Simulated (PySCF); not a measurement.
An unknown is described by computed data only.

Formula: C3H10FPSi2.

- UV, strongest line: among the 8 lowest singlet transitions: S3 at 7.24 eV (171 nm, f = 0.344) [TDDFT wB97X-D/def2-SVPD]
- Polarisability: 112.3 au [wB97X-D/def2-SVPD]
- Rotational structure: rotational constants A, B, C: 2.570, 0.880, 0.761 GHz [GFN2-xTB]
- 13C NMR: chemical shifts (computed TMS as zero) by class: 94.2 (1 C), 25.6 (1 C), -12.4 (1 C) ppm [GIAO PBE0/pcSseg-1]
- Triplet: lowest triplet excitation (Tamm–Dancoff): 5.88 eV [TDA wB97X-D/def2-SVPD]
- UV, first state: lowest singlet excitation: 6.68 eV (186 nm, f = 0.007) [TDDFT wB97X-D/def2-SVPD]

The electronic properties come from PySCF, for the isolated species, density fitting. Levels stand in brackets. Isolated species at its GFN2-xTB geometry (one conformer only). NMR classes are plain means over equivalent atoms (diastereotopic ones count apart unless rotation or inversion swaps them), as if these changed places fast.

Q: Give a SMILES that accounts for the data.

A: Numbering: `[F:1][C@@H:2]1[CH2:3][Si@@H:4]([PH2:5])[CH2:6][SiH2:7]1`. 3 carbons fall into 3 classes; from least to most shielded: sp3 C–F carbon [C2] (94.2 ppm), ring sp3 carbon bound to silicon [C3] (25.6 ppm), ring sp3 carbon bound to silicon [C6] (-12.4 ppm). The optimised geometry has point group C1 and is an asymmetric top. Structure: `[Si@H]1(P)C[SiH2][C@H](F)C1`. Computed isomers that give other values at the same levels: `C=C(C)[Si@H](F)[SiH2]P` (13C chemical shifts (computed TMS as zero) by class: 153.7 (1 C), 133.5 (1 C), 26.0 (1 C) ppm); `F[Si@@H]([SiH2]P)C1CC1` (13C chemical shifts (computed TMS as zero) by class: 8.7 (1 C), 1.6 (1 C), -0.4 (1 C) ppm); `C=CC[Si@@H](F)[SiH2]P` (13C chemical shifts (computed TMS as zero) by class: 141.9 (1 C), 124.6 (1 C), 29.3 (1 C) ppm). The assignments are read from this structure; whether some other isomer fits the data as well wasn't checked. The mirror image fits equally.

Wall time of the runs with 17 atoms in the input: PBE0/pcSseg-1 NMR shielding (4 runs), 25 to 67 s each; TDDFT wB97X-D/def2-SVPD, 2.1 min. They ran on one thread of various Arm Neoverse and Intel Xeon processors. The times give a sense of scale, and aren't a controlled comparison. The hosts were shared, so the times are rough.
